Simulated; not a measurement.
The gradient vanishes at this geometry of [YCl3]+ (point group C2v).

```xyz
4

Y     -0.1707    -0.1940     0.3960
Cl     1.8056     0.1179    -1.1466
Cl    -1.0293    -1.1684     2.3855
Cl    -0.6057     1.2444    -1.6349
```
Charge +1, spin multiplicity 2.

Question: A frequency calculation with PBE0/def2-TZVP with def2 ECPs, unrestricted as run follows. What does it show?

Answer: First-order saddle, 62i cm⁻¹. Vibrational wavenumbers (cm⁻¹): 62i, 24, 170, 266, 321, 426. The lowest imaginary mode moves mainly Cl3, Y1, Cl2, Cl4. Stepping along it and relaxing lowers the energy by 20.33 kJ/mol: the bonds are kept (that point against this one: sorted bond angles differing by up to 34°), and the point group is then Cs (minimum). At the final point <S²> = 0.76. Spin–orbit coupling is left out, which matters for heavy atoms. The multiplicity was held at 2; other spin states were not compared, and one may lie lower.
